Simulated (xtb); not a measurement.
xtb input (GFN2-xTB):

```bash
xtb mol.xyz --gfn 2 --ohess tight --chrg 0 --uhf 0
```
mol.xyz:
```
3

P     -0.46338795    -0.17090448    -0.34863325
O     -0.47340248    -0.09806102     1.08400092
H      0.89478893     0.30446764    -0.71257664
```

Output:

```
           -------------------------------------------------
          |                Calculation Setup                |
           -------------------------------------------------

           -------------------------------------------------
          |                 G F N 2 - x T B                 |
           -------------------------------------------------

        Reference                      10.1021/acs.jctc.8b01176
      * Hamiltonian:
        H0-scaling (s, p, d)           1.850000    2.230000    2.230000
        zeta-weighting                 0.500000
      * Dispersion:
        s8                             2.700000
        a1                             0.520000
        a2                             5.000000
        s9                             5.000000
      * Repulsion:
        kExp                           1.500000    1.000000
        rExp                           1.000000
      * Coulomb:
        alpha                          2.000000
        third order                    shell-resolved
        anisotropic                    true
        a3                             3.000000
        a5                             4.000000
        cn-shift                       1.200000
        cn-exp                         4.000000
        max-rad                        5.000000

          ...................................................
          :                      SETUP                      :
          :.................................................:
          :  # basis functions                  15          :
          :  # atomic orbitals                  14          :
          :  # shells                            6          :
          :  # electrons                        12          :
          :  max. iterations                   250          :
          :  Hamiltonian                  GFN2-xTB          :
          :  restarted?                      false          :
          :  GBSA solvation                  false          :
          :  PC potential                    false          :
          :  electronic temp.          300.0000000     K    :
          :  accuracy                    1.0000000          :
          :  -> integral cutoff          0.2500000E+02      :
          :  -> integral neglect         0.1000000E-07      :
          :  -> SCF convergence          0.1000000E-05 Eh   :
          :  -> wf. convergence          0.1000000E-03 e    :
          :  Broyden damping             0.4000000          :
          :  net charge                          0          :
          :  unpaired electrons                  0          :
          ...................................................

 iter      E             dE          RMSdq      gap      omega  full diag
   1     -7.0856507 -0.708565E+01  0.163E+01    3.04       0.0  T
   2     -7.1267387 -0.410881E-01  0.803E+00    2.48       1.0  T
   3     -7.1288821 -0.214333E-02  0.276E+00    2.16       1.0  T
   4     -7.1290511 -0.169030E-03  0.648E-01    2.19       1.0  T
   5     -7.1292537 -0.202633E-03  0.500E-01    2.18       1.0  T
   6     -7.1292457  0.799473E-05  0.323E-01    2.24       1.0  T
[...]
     1  15 P    3.281 --     2 O    2.329     3 H    0.952
     2   8 O    2.377 --     1 P    2.329
     3   1 H    0.999 --     1 P    0.952
 ---------------------------------------------------------------------------

Topologies differ in total number of bonds
Writing topology from bond orders to xtbtopo.mol
Molecule has the following symmetry elements: (sigma)
It seems to be the Cs point group

molecular dipole:
                 x           y           z       tot (Debye)
 q only:        0.067      -0.015      -0.744
   full:        0.282       0.062      -0.755       2.055
molecular quadrupole (traceless):
                xx          xy          yy          xz          yz          zz
 q only:        0.510       0.066       0.500       0.877       0.206      -1.010
  q+dip:        0.810       0.123       0.665       0.700       0.108      -1.475
   full:        0.434      -0.775       2.401       0.602      -0.111      -2.835

           -------------------------------------------------
          |                Geometry Summary                 |
           -------------------------------------------------

      molecular mass/u    :       47.9811077
   center of mass at/Å    :       -0.4346115      -0.1354499       0.1190055
  moments of inertia/u·Å² :        0.1944810E+01   0.2312280E+02   0.2506761E+02
rotational constants/cm⁻¹ :        0.8668008E+01   0.7290481E+00   0.6724866E+00

           -------------------------------------------------
          |               Frequency Printout                |
           -------------------------------------------------
 projected vibrational frequencies (cm⁻¹)
eigval :       -0.00    -0.00    -0.00     0.00     0.00     0.00
eigval :      993.63  1286.20  1871.97
 reduced masses (amu)
   1: 17.91   2: 22.47   3: 22.91   4: 26.89   5: 19.49   6:  7.66   7:  3.60   8: 20.87
   9:  2.14
 IR intensities (km·mol⁻¹)
   1:  5.45   2:  1.99   3:  0.72   4:  0.68   5:  3.79   6: 10.00   7: 17.22   8:184.11
   9:352.85
 Raman intensities (Ä⁴*amu⁻¹)
   1:  0.00   2:  0.00   3:  0.00   4:  0.00   5:  0.00   6:  0.00   7:  0.00   8:  0.00
   9:  0.00
 output can be read by thermo (or use thermo option).
 writing <g98.out> molden fake output.
 recommended (thermochemical) frequency scaling factor: 1.0
           -------------------------------------------------
          |             Thermodynamic Functions             |
           -------------------------------------------------

cs  symmetry found (for desy threshold:  0.10E+00) used in thermo

          ...................................................
          :                      SETUP                      :
          :.................................................:
          :  # frequencies                           3      :
          :  # imaginary freq.                       0      :
          :  linear?                             false      :
          :  only rotor calc.                    false      :
          :  symmetry                               cs      :
          :  rotational number                       1      :
          :  scaling factor                  1.0000000      :
          :  rotor cutoff                   50.0000000 cm⁻¹ :
          :  imag. cutoff                  -20.0000000 cm⁻¹ :
          :.................................................:

    mode    ω/cm⁻¹     T·S(HO)/kcal·mol⁻¹    T·S(FR)/kcal·mol⁻¹   T·S(vib)
   ------------------------------------------------------------------------
   ------------------------------------------------------------------------

   temp. (K)  partition function   enthalpy   heat capacity  entropy
                                   cal/mol     cal/K/mol   cal/K/mol   J/K/mol
 298.15  VIB   1.01                   31.762      0.559      0.127
         ROT  0.256E+04              888.752      2.981     18.580
         INT  0.259E+04              920.514      3.539     18.707
         TR   0.322E+27             1481.254      4.968     37.512
         TOT                        2401.7682     8.5076    56.2195   235.2222

       T/K    H(0)-H(T)+PV         H(T)/Eh          T*S/Eh         G(T)/Eh
   ------------------------------------------------------------------------
    298.15    0.382746E-02    0.132860E-01    0.267117E-01   -0.134257E-01
   ------------------------------------------------------------------------

         :::::::::::::::::::::::::::::::::::::::::::::::::::::
         ::                  THERMODYNAMIC                  ::
Note: The following floating-point exceptions are signalling: IEEE_DENORMAL
normal termination of xtb
         :::::::::::::::::::::::::::::::::::::::::::::::::::::
         :: total free energy          -7.101536371542 Eh   ::
         ::.................................................::
         :: total energy               -7.088110651896 Eh   ::
         :: zero point energy           0.009458497449 Eh   ::
         :: G(RRHO) w/o ZPVE           -0.022884217095 Eh   ::
         :: G(RRHO) contrib.           -0.013425719646 Eh   ::
         :::::::::::::::::::::::::::::::::::::::::::::::::::::

optimized geometry written to: xtbopt.xyz

           -------------------------------------------------
          | TOTAL ENERGY               -7.088110651896 Eh   |
          | TOTAL ENTHALPY             -7.074824693215 Eh   |
          | TOTAL FREE ENERGY          -7.101536371542 Eh   |
          | GRADIENT NORM               0.000010364267 Eh/α |
          | HOMO-LUMO GAP               2.173043523626 eV   |
           -------------------------------------------------

------------------------------------------------------------------------
------------------------------------------------------------------------
 total:
 SCF:
 ANC optimizer:
 analytical hessian:
```
